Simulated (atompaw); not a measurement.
## Scattering properties, PAW (atompaw) potential for actinium

Ac, PAW, made with atompaw 4.2.0.5 (PBE, scalar-relativistic). Core [Xe] 4f14 5d10, reference 5f0 6s2 6p6 6d1 7s1 7p0 (charge +1). Waves: 6s (bound): rc 2.50 bohr; 7s (bound): rc 3.00 bohr; 6p (bound): rc 2.35 bohr; 7p (bound, empty): rc 3.00 bohr; 6d (bound): rc 3.00 bohr; 6d channel at 0.05 Ry: rc 3.00 bohr; 5f (bound, empty): rc 3.00 bohr; 5f channel at 0.45 Ry: rc 1.75 bohr. Local part: bessel scheme, radius 2.00 bohr. Core correction: smooth core density matched at 2.95 bohr. Augmentation charge: sinc compensation charge, radius 2.85 bohr; PAW radius 3.00 bohr; waves and projectors: custom rrkj vanderbiltortho.

The phase is arctan(r·u′/u) with u = r·R(r), unwrapped; energies in Ry, scanned from -5 to 5 Ry. A pole is an energy at which the radial function vanishes at the test radius. The pseudo phase is shifted by a multiple of π to meet the all-electron one at the reference energy, and phase errors are pseudo minus all-electron; the curves can meet again beyond the range given. Levels narrower than the energy grid can be missing from the lists of poles.

Q: For each channel, where are the poles, and over which energies does the pseudopotential scatter like the atom?

A:

| channel | radius (bohr) | reference energy (Ry) | poles, all-electron | poles, pseudo | unbroken range about the reference energy with phases within 0.05 rad | phase error 1 Ry above the reference energy (rad) |
| --- | --- | --- | --- | --- | --- | --- |
| s | 3.01 | -0.64 | -3.30, 2.61 | -3.30, 2.53 | below 4.0 | -0.001 |
| p | 3.01 | -0.38 | -1.54, 4.40 | -1.54, 3.28 | below 0.9 | -0.013 |
| d | 3.01 | -0.55 | 0.71 | 0.71 | below 2.6 | -0.000 |
| f | 3.01 | -0.41 | -0.17, 3.89 | -0.17, 4.58 | below 1.4 | +0.000 |

Phases in the p channel:

```
E (Ry)  all-electron  pseudo
 -5.00         1.393   1.392
 -4.52         1.377   1.377
 -4.04         1.357   1.356
 -3.56         1.326   1.325
 -3.08         1.272   1.271
 -2.60         1.133   1.131
 -2.12        -0.162  -0.165
 -1.64        -1.522  -1.522
 -1.16        -1.680  -1.680
 -0.68        -1.765  -1.765
 -0.20        -1.853  -1.853
  0.28        -1.991  -1.993
  0.76        -2.308  -2.334
  1.24        -3.260  -3.422
  1.72        -4.140  -4.252
  2.20        -4.425  -4.504
  2.68        -4.547  -4.620
  3.16        -4.615  -4.696
  3.64        -4.660  -4.763
  4.12        -4.695  -4.849
  4.60        -4.724  -5.028
```

The atompaw run behind this took 10 s of wall time on one thread (processor not recorded).
